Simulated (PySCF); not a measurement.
Choosing a molecule for a target property.

Each SMILES stands for a single optimised conformer of the isolated species, non-relativistic unless stated; the electronic structure was computed with PySCF and density fitting.

The conformers computed, where there is a choice (atom-mapped SMILES and torsion angles):
- `[CH3:1][C:2]#[C:3][Si@@H:4]([F:5])[S:6][SiH2:7][F:8]`: C3–Si4–S6–Si7 -71°, Si4–S6–Si7–F8 174°
- `[CH3:1][SiH2:2][CH2:3][SiH2:4][CH2:5][Cl:6]`: C1–Si2–C3–Si4 49°, Si2–C3–Si4–C5 62°, C3–Si4–C5–Cl6 -74°
- `[SiH3:1][CH2:2][C:3]1=[CH:4][CH2:5]1`: Si1–C2–C3–C4 -102°
- `[CH3:1][SiH2:2][C@@H:3]([CH3:4])[SiH2:5][Cl:6]`: C1–Si2–C3–C4 -177°, Si2–C3–Si5–Cl6 -58°
- `[CH3:1][O:2][C:3](=[O:4])[c:5]1[cH:6][cH:7][o:8][cH:9]1`: C1–O2–C3–O4 0°, O2–C3–C5–C6 0°
- `[CH3:1][Si@H:2]([SiH3:3])[CH2:4][CH2:5][Cl:6]`: C1–Si2–C4–C5 62°, Si2–C4–C5–Cl6 178°
- `[CH:1]#[C:2][SiH2:3][CH2:4][CH3:5]`: C2–Si3–C4–C5 59°
- `[CH3:1][PH:2][CH2:3][P:4]([CH3:5])[CH3:6]`: C1–P2–C3–P4 -163°, P2–C3–P4–C5 -172°
- `[CH3:1][Si:2]([CH3:3])([Cl:4])[Si:5]([Cl:6])([Cl:7])[Cl:8]`: C1–Si2–Si5–Cl6 180°
- `[SiH3:1][NH:2][SiH2:3][O:4][SiH3:5]`: Si1–N2–Si3–O4 -53°, N2–Si3–O4–Si5 -37°

(1) Wanted: smallest rotational constant between 0.96 GHz and 1.94 GHz (GFN2-xTB) and lowest triplet excitation (Tamm–Dancoff) above 5.6 eV (TDA CAM-B3LYP/def2-SVPD), at GFN2-xTB geometries. Which candidate meets both?
A. `C[Si@H]([SiH3])CCCl`
B. `C1=C(C[SiH3])C1`
C. `C[SiH2][C@@H](C)[SiH2]Cl`
D. `c1cc(C(=O)OC)co1`
E. `CC#C[Si@@H](F)S[SiH2]F`
F. `C#C[SiH2]CC`
G. `C[SiH2]C[SiH2]CCl`

(2) Wanted: HOMO energy above -8.7 eV (CAM-B3LYP/def2-SVPD) and electronic spatial extent ⟨r²⟩ about the centre of nuclear charge below 1000 bohr² (CAM-B3LYP/def2-SVPD), at GFN2-xTB geometries. Which candidate meets both?
A. `CP(C)CPC`
B. `[SiH3]CC1=CC1`
C. `COC(=O)c1ccoc1`
D. `S([Si@H](F)C#CC)[SiH2]F`
E. `C[Si](C)(Cl)[Si](Cl)(Cl)Cl`
F. `C([SiH2]C)[SiH2]CCl`
G. `C[SiH2][C@@H](C)[SiH2]Cl`

(3) Wanted: HOMO–LUMO gap between 9.4 eV and 10 eV (CAM-B3LYP/def2-SVPD) and lowest singlet excitation below 6.5 eV (TDDFT CAM-B3LYP/def2-SVPD), at GFN2-xTB geometries. Which candidate meets both?
A. `o1ccc(C(OC)=O)c1`
B. `[SiH3]N[SiH2]O[SiH3]`
C. `C[SiH2]C[SiH2]CCl`
D. `CC#C[Si@H](S[SiH2]F)F`
E. `C[Si](C)(Cl)[Si](Cl)(Cl)Cl`
F. `C[Si@H]([SiH3])CCCl`

(4) Wanted: static isotropic polarisability above 120 au (CAM-B3LYP/def2-SVPD) and dipole moment above 2.4 D (CAM-B3LYP/def2-SVPD), at GFN2-xTB geometries. Which candidate meets both?
A. `[SiH3]CC1=CC1`
B. `F[SiH2]S[Si@@H](C#CC)F`
C. `C[Si](C)(Cl)[Si](Cl)(Cl)Cl`
D. `[SiH3]N[SiH2]O[SiH3]`
E. `COC(=O)c1ccoc1`
F. `[SiH2](C[SiH2]CCl)C`

## Answers

(1) C. Computed values:
```csv
species,smallest rotational constant,lowest triplet excitation (Tamm–Dancoff)
CC#C[Si@@H](F)S[SiH2]F,0.531 GHz,4.90 eV
C[Si@H]([SiH3])CCCl,0.665 GHz,6.40 eV
c1cc(C(=O)OC)co1,0.854 GHz,3.78 eV
C[SiH2]C[SiH2]CCl,0.932 GHz,6.14 eV
C[SiH2][C@@H](C)[SiH2]Cl,0.984 GHz,7.06 eV
C#C[SiH2]CC,1.907 GHz,5.09 eV
C1=C(C[SiH3])C1,1.981 GHz,4.07 eV
```

(2) B. Computed values:
| species | HOMO energy | electronic spatial extent ⟨r²⟩ about the centre of nuclear charge |
| --- | --- | --- |
| C[Si](C)(Cl)[Si](Cl)(Cl)Cl | -9.58 eV | 2545 bohr² |
| C[SiH2][C@@H](C)[SiH2]Cl | -9.46 eV | 1332 bohr² |
| C([SiH2]C)[SiH2]CCl | -9.34 eV | 1351 bohr² |
| S([Si@H](F)C#CC)[SiH2]F | -8.95 eV | 2122 bohr² |
| COC(=O)c1ccoc1 | -8.39 eV | 1286 bohr² |
| [SiH3]CC1=CC1 | -7.98 eV | 672 bohr² |
| CP(C)CPC | -7.85 eV | 1251 bohr² |

(3) B. Computed values:
| species | HOMO–LUMO gap | lowest singlet excitation |
| --- | --- | --- |
| o1ccc(C(OC)=O)c1 | 8.52 eV | 5.47 eV |
| CC#C[Si@H](S[SiH2]F)F | 9.04 eV | 5.64 eV |
| [SiH3]N[SiH2]O[SiH3] | 9.73 eV | 6.41 eV |
| C[Si](C)(Cl)[Si](Cl)(Cl)Cl | 9.89 eV | 6.64 eV |
| C[Si@H]([SiH3])CCCl | 10.24 eV | 7.09 eV |
| C[SiH2]C[SiH2]CCl | 10.38 eV | 6.81 eV |

(4) C. Computed values:
| species | static isotropic polarisability | dipole moment |
| --- | --- | --- |
| [SiH3]CC1=CC1 | 73.0 au | 0.87 D |
| COC(=O)c1ccoc1 | 78.0 au | 2.18 D |
| [SiH3]N[SiH2]O[SiH3] | 86.2 au | 1.05 D |
| [SiH2](C[SiH2]CCl)C | 102.0 au | 1.71 D |
| F[SiH2]S[Si@@H](C#CC)F | 104.2 au | 3.85 D |
| C[Si](C)(Cl)[Si](Cl)(Cl)Cl | 127.7 au | 2.55 D |

Cost: 10 timed runs behind this (TDDFT CAM-B3LYP/def2-SVPD; inputs of 13 to 18 atoms) took 18 s to 2.2 min of wall time each (median 62 s), on one thread of various Arm Neoverse and Intel Xeon processors (where recorded). Some hosts were shared with other jobs.
